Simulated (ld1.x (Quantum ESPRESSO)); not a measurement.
# Pseudopotential generation for Ni (Z = 28): PAW, LDA (PZ), fully relativistic.

The input file (ld1.x (Quantum ESPRESSO) 7.5):

```
&input
   title='Ni', zed=28., rel=2, dft='PZ', iswitch=3,
   config='[Ar] 3d8 4s0 4p0', rel_dist='average',
   nld=5, rlderiv=1.65, eminld=-12.0, emaxld=5.0, deld=0.04
 /
 &inputp
   pseudotype=3, lpaw=.true., tm=.true., lloc=-1, rcloc=1.20,
   nlcc=.true., new_core_ps=.true., rcore=0.60,
   which_augfun='BESSEL', rmatch_augfun=1.25,
   file_pseudopw='Ni.UPF', file_wfcaegen='ae.wfc', file_wfcncgen='nc.wfc', file_beta='beta', file_chi='chi', file_wfcusgen='us.wfc'
 /
6
3S  1  0   2.00   0.00  1.20  1.30  0.0
4S  2  0   0.00   0.00  1.20  1.30  0.0
3P  2  1   6.00   0.00  1.25  1.50  0.0
4P  3  1   0.00   0.00  1.25  1.50  0.0
3D  3  2   8.00   0.00  1.10  1.25  0.0
3D  3  2   0.00  -1.55  1.10  1.25  0.0
 &test
   configts(1)='3s2 3p6 3d8 4s0 4p0'
 /
```

Command:

```bash
ld1.x < Ni.in > Ni.out
```

The program printed (shortened: banner, matrices, multipoles, cross overlaps and the repeated all-electron block are left out):

```
Program LD1 v.7.5
     --------------------------- All-electron run ----------------------------

     Ni
     dirac relativistic calculation

     atomic number is 28.00
     dft =PZ   lsd =0 sic =0 latt =0  beta=0.20 tr2=1.0E-14
     Exchange-correlation= PZ
                           (   1   1   0   0   0   0   0)
     mesh =1195 r(mesh) =  98.77016 a.u. xmin = -7.00 dx = 0.01250
     1 Ry =  13.60569312 eV, c = 137.03599908

     n l j   nl                  e(Ry)          e(Ha)          e(eV)
     Spin orbit split results
     1 0 0.5 1S 1( 2.00)      -603.6521      -301.8260     -8213.1048
     2 0 0.5 2S 1( 2.00)       -73.4229       -36.7115      -998.9700
     2 1 0.5 2P 1( 2.00)       -64.3154       -32.1577      -875.0554
     2 1 1.5 2P 1( 4.00)       -63.0331       -31.5165      -857.6085
     3 0 0.5 3S 1( 2.00)        -9.5728        -4.7864      -130.2445
     3 1 0.5 3P 1( 2.00)        -6.8000        -3.4000       -92.5182
     3 1 1.5 3P 1( 4.00)        -6.6372        -3.3186       -90.3040
     3 2 1.5 3D 1( 3.20)        -2.1207        -1.0603       -28.8532
     3 2 2.5 3D 1( 4.80)        -2.1025        -1.0513       -28.6064
     4 0 0.5 4S 1( 0.00)        -1.6052        -0.8026       -21.8398
     4 1 0.5 4P 1( 0.00)        -1.1147        -0.5574       -15.1665
     4 1 1.5 4P 1( 0.00)        -1.1027        -0.5513       -15.0027
     Averaged results
     1 0     1S 1( 2.00)      -603.6521      -301.8260     -8213.1048
     2 0     2S 1( 2.00)       -73.4229       -36.7115      -998.9700
     2 1     2P 1( 6.00)       -63.4605       -31.7303      -863.4241
     3 0     3S 1( 2.00)        -9.5728        -4.7864      -130.2445
     3 1     3P 1( 6.00)        -6.6915        -3.3457       -91.0421
     3 2     3D 1( 8.00)        -2.1098        -1.0549       -28.7051
     4 0     4S 1( 0.00)        -1.6052        -0.8026       -21.8398
     4 1     4P 1( 0.00)        -1.1067        -0.5533       -15.0573

     final scf error:  9.0E-15 reached in  26 iterations

     Etot =   -3034.192027 Ry,   -1517.096013 Ha,  -41282.285593 eV

     Ekin =    3081.997421 Ry,    1540.998711 Ha,   41932.711118 eV
     Encl =   -7257.779047 Ry,   -3628.889523 Ha,  -98747.114468 eV
     Eh   =    1262.215474 Ry,     631.107737 Ha,   17173.316390 eV
     Exc  =    -120.625875 Ry,     -60.312937 Ha,   -1641.198633 eV

     normalization and overlap integrals

     s(1S/1S) =  1.000000  <r> =   0.0542  <r2> =    0.0039  r(max) =   0.0353
     s(2S/2S) =  1.000000  <r> =   0.2452  <r2> =    0.0710  r(max) =   0.2055
     s(2P/2P) =  1.000000  <r> =   0.2133  <r2> =    0.0560  r(max) =   0.1641
     s(2P/2P) =  1.000000  <r> =   0.2165  <r2> =    0.0575  r(max) =   0.1662
     s(3S/3S) =  1.000000  <r> =   0.7421  <r2> =    0.6367  r(max) =   0.6410
     s(3P/3P) =  1.000000  <r> =   0.7730  <r2> =    0.7062  r(max) =   0.6410
     s(3P/3P) =  1.000000  <r> =   0.7832  <r2> =    0.7249  r(max) =   0.6491
     s(3D/3D) =  1.000000  <r> =   0.9651  <r2> =    1.2170  r(max) =   0.6252
     s(3D/3D) =  1.000000  <r> =   0.9708  <r2> =    1.2318  r(max) =   0.6252
     s(4S/4S) =  1.000000  <r> =   2.3194  <r2> =    6.1099  r(max) =   1.9993
     s(4P/4P) =  1.000000  <r> =   2.7674  <r2> =    8.7509  r(max) =   2.3521
     s(4P/4P) =  1.000000  <r> =   2.7937  <r2> =    8.9154  r(max) =   2.3817

     ------------------------ End of All-electron run ------------------------

     --------------------- Generating PAW atomic setup --------------------

      Generating local potential from pseudized AE potential:
      Matching radius rcloc =   1.2000

      Local pseudo, rcloc= 1.213 Estimated cut-off energy=    16.12 Ry

      Computing core charge for nlcc:

       r > 0.60 : true rho core
      Core charge pseudized with two Bessel functions
      Integrated core pseudo-charge :   1.53

     Fully relativistic calculation: |psi|^2

     Wfc 3S LC norm =  0.99958020 SC norm =  0.00041956 missing  0.00000025
     Speed at rcutus      0.931 a.u.,  v/c =  0.006796,  (v/c)^2 = -0.00004619

     Wfc 4S LC norm =  0.99994512 SC norm =  0.00004901 missing  0.00000587
     Speed at rcutus      0.871 a.u.,  v/c =  0.006359,  (v/c)^2 =  0.00004043

     Wfc 3P LC norm =  0.99962386 SC norm =  0.00037594 missing  0.00000020
     Speed at rcutus      0.559 a.u.,  v/c =  0.004079,  (v/c)^2 = -0.00001664

     Wfc 3P LC norm =  0.99963172 SC norm =  0.00036755 missing  0.00000074
     Speed at rcutus      0.561 a.u.,  v/c =  0.004094,  (v/c)^2 = -0.00001676

     Wfc 4P LC norm =  0.99996022 SC norm =  0.00003803 missing  0.00000175
     Speed at rcutus      0.752 a.u.,  v/c =  0.005488,  (v/c)^2 =  0.00003012

     Wfc 4P LC norm =  0.99996074 SC norm =  0.00002994 missing  0.00000932
     Speed at rcutus      0.732 a.u.,  v/c =  0.005343,  (v/c)^2 =  0.00002854

     Wfc 3D LC norm =  0.99975336 SC norm =  0.00024659 missing  0.00000006
     Speed at rcutus      1.274 a.u.,  v/c =  0.009298,  (v/c)^2 =  0.00008645

     Wfc 3D LC norm =  0.99975553 SC norm =  0.00023970 missing  0.00000478
     Speed at rcutus      1.281 a.u.,  v/c =  0.009351,  (v/c)^2 =  0.00008744
      Wfc-us  3S rcutus= 1.307  Estimated cut-off energy=    32.11 Ry
      Wfc-us  4S rcutus= 1.307  Estimated cut-off energy=    66.37 Ry
      Wfc-us  3P rcutus= 1.519  Estimated cut-off energy=    37.52 Ry
      Wfc-us  3P rcutus= 1.519  Estimated cut-off energy=    37.44 Ry
      Wfc-us  4P rcutus= 1.519  Estimated cut-off energy=    71.64 Ry
      Wfc-us  4P rcutus= 1.519  Estimated cut-off energy=    71.49 Ry
      Wfc-us  3D rcutus= 1.243  Estimated cut-off energy=    74.77 Ry
      Wfc-us  3D rcutus= 1.243  Estimated cut-off energy=    74.74 Ry
      Wfc-us  3D rcutus= 1.243  Estimated cut-off energy=    78.79 Ry
      Wfc-us  3D rcutus= 1.243  Estimated cut-off energy=    78.55 Ry

     Required augmentation: BESSEL   radius:    1.250000
     Suggested rho cutoff for augmentation:  62.64 Ry

     Estimated PAW energy = -421.685052 Ryd

     ------------------- End of pseudopotential generation -------------------

     Computing logarithmic derivative in   1.64718
     Computing logarithmic derivative in   1.64718
     Computing the partial wave expansion
     R is outside the sphere for l=    0 j= 0.50
     R is outside the sphere for l=    0 j= 0.50
     R is outside the sphere for l=    1 j= 0.50
     R is outside the sphere for l=    1 j= 0.50
     R is outside the sphere for l=    1 j= 1.50
     R is outside the sphere for l=    1 j= 1.50
     R is outside the sphere for l=    2 j= 1.50
     R is outside the sphere for l=    2 j= 1.50
     R is outside the sphere for l=    2 j= 2.50
     R is outside the sphere for l=    2 j= 2.50

     ---------------------- Testing the pseudopotential ----------------------

     Ni
     dirac relativistic calculation

     atomic number is 28.00   valence charge is 18.00
     dft = SLA  PZ   NOGX NOGC   lsd =0 sic =0 latt =0  beta=0.20 tr2=1.0E-14
     mesh =1195 r(mesh) =  98.77016 xmin = -7.00 dx = 0.01250

     n l  j  nl             e AE (Ry)       e PS (Ry)    De AE-PS (Ry)
     1 0 0.5 3S   1( 2.00)       -9.57279       -9.57279        0.00000
     2 1 0.5 3P   1( 2.00)       -6.79996       -6.79997        0.00001
     2 1 1.5 3P   1( 4.00)       -6.63722       -6.63723        0.00001
     3 2 1.5 3D   1( 3.20)       -2.12067       -2.12067        0.00000
     3 2 2.5 3D   1( 4.80)       -2.10253       -2.10255        0.00002
     2 0 0.5 4S   1( 0.00)       -1.60519       -1.60519       -0.00000
     3 1 0.5 4P   1( 0.00)       -1.11472       -1.11470       -0.00001
     3 1 1.5 4P   1( 0.00)       -1.10268       -1.10268       -0.00000

     eps = 7.5E-15  iter =  5

     Etot =   -3034.192027 Ry,   -1517.096013 Ha,  -41282.285593 eV
     Etotps =  -421.685078 Ry,    -210.842539 Ha,   -5737.317766 eV

     Ekin =     380.479387 Ry,     190.239693 Ha,    5176.685773 eV
     Encl =    -953.399609 Ry,    -476.699804 Ha,  -12971.662499 eV
     Ehrt =     271.861066 Ry,     135.930533 Ha,    3698.858236 eV
     Ecxc =    -120.625922 Ry,     -60.312961 Ha,   -1641.199276 eV
     (Ecc =      -3.641378 Ry,      -1.820689 Ha,     -49.543467 eV)

     ---------------------- End of pseudopotential test ----------------------
```

Generation and configuration tests took about 1.9 s on one core of a shared server CPU.
